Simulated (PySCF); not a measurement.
Species: C2H6Cl2Ga2.
Structure used (GFN2-xTB), in Å, numbered top down from 1:
```
atom  x, y, z in Å
C1    -2.7727   -0.2926    0.6690
C2    -1.4509   -0.3993    0.5616
Ga3   -0.3132    1.0363   -0.2421
Cl4    1.1093    0.1523   -1.8585
Ga5    2.9337    0.4383   -0.5464
Cl6    1.6028    1.3938    1.0227
H7    -3.3888   -1.0729    1.0968
H8    -3.2963    0.5916    0.3285
H9    -0.9759   -1.3148    0.9218
H10   -0.7601    2.4304   -0.7792
H11    3.4376   -0.9353   -0.0359
H12    3.8757    1.5008   -1.1643
```

The closed-shell SCF was solved with PySCF and density fitting under several settings on one GFN2-xTB geometry (grid level 2 and gas phase unless stated).

```csv
settings,basis functions,SCF cycles,E (Eh),HOMO (eV),LUMO (eV),dipole (D)
PBE0/pcSseg-1,194,11,-4848.6550,-8.21,-1.14,1.31
PBE0/def2-SVPD,218,11,-4848.2922,-8.12,-1.17,1.21
"HSE06/aug-cc-pVDZ, grid level 3, energy threshold 1e-07 Eh",226,8,-4849.1037,-7.69,-1.55,1.22
"PBE0/cc-pVDZ, energy threshold 1e-08 Eh",148,9,-4849.0540,-8.04,-1.01,1.27
PBE0/ANO-RCC-VDZP,148,11,-4826.3277,-8.18,-1.16,1.32
```

Task: Estimate the rows for these settings: (1) PBE0/cc-pVDZ, IEF-PCM cyclohexane; (2) BP86/def2-SVP, IEF-PCM chloroform.

Result: 
```csv
settings,basis functions,SCF cycles,E (Eh),HOMO (eV),LUMO (eV),dipole (D)
"PBE0/cc-pVDZ, IEF-PCM cyclohexane",148,11,-4849.0556,-7.96,-0.90,1.38
"BP86/def2-SVP, IEF-PCM chloroform",158,13,-4849.7874,-6.75,-1.77,1.51
```

Task: Over all rows, what range does the HOMO–LUMO gap span?

Result: From 4.98 eV (BP86/def2-SVP, IEF-PCM chloroform) to 7.07 eV (PBE0/pcSseg-1). The functional of the narrowest has no exact exchange, that of the widest 25 % exact exchange.

Task: And the dipole moment?

Result: From 1.21 D (PBE0/def2-SVPD) to 1.51 D (BP86/def2-SVP, IEF-PCM chloroform); the largest is 1.25 times the smallest, and the median is 1.31 D.

Task: Compare two rows with the functional PBE0: PBE0/ANO-RCC-VDZP and PBE0/pcSseg-1. Which energy is lower, and by how much?

Result: PBE0/pcSseg-1 (194 functions) lies 22.3273 Eh or 14011 kcal/mol below PBE0/ANO-RCC-VDZP (148 functions).

Cycle counts include a coarse-grid stage where the run had one. ANO-RCC sets were contracted for a scalar-relativistic Hamiltonian, but ran non-relativistically here. Geometry: GFN2-xTB, one conformer.

Timing: 7 timed runs behind this (inputs of 12 atoms) took 9.5 to 61 s of wall time each (median 23 s), on one thread of AMD EPYC 9R14. Of these: TDDFT PBE0/cc-pVDZ, 15 s; PBE0/cc-pVDZ indirect spin-spin coupling, 18 s; PBE0/ANO-RCC-VDZP indirect spin-spin coupling, 23 s; PBE0/pcSseg-1 NMR shielding, 23 s; TDDFT PBE0/def2-SVPD, 27 s; HSE06/aug-cc-pVDZ indirect spin-spin coupling, 61 s. Each time covers all that its run computed. The hosts were shared with other jobs, which can slow a run.
